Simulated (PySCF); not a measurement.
C$_{2}$H$_{6}$BO$_{2}$ (SMILES CO[B]OC), doublet, geometry from GFN2-xTB.

Input for PySCF:
```python
from pyscf import gto, scf, dft

mol = gto.Mole()
mol.atom = '''
    C     1.94644984    0.59799842    0.28473261
    O     1.31633345   -0.63390703   -0.07185778
    B     0.00332445   -0.81834504   -0.20905919
    O    -0.87585325    0.20696569   -0.01806442
    C    -2.27167056    0.13785852   -0.11124569
    H     1.20515373    1.38947060    0.39223415
    H     2.47657843    0.45150328    1.22710755
    H     2.65933104    0.85508520   -0.50002597
    H    -2.70255446   -0.03000945    0.88069122
    H    -2.63289766    1.09321993   -0.49828473
    H    -2.59475070   -0.66715519   -0.77797028
'''
mol.basis = 'sto-3g'
mol.spin = 1
mol.verbose = 4
mol.build()

mf = dft.UKS(mol)
mf.xc = 'b3lyp'
mf.kernel()
```

Estimate the total energy that B3LYP/STO-3G (PySCF) returns for this input.

-251.767721 Ha

Estimate the dipole moment that B3LYP/STO-3G returns for this input.

1.33 D

Estimate the nuclear repulsion energy that B3LYP/STO-3G returns for this input.

164.1015 Eh

These values belong to the state on which the SCF converged, which isn't shown to be the lowest.
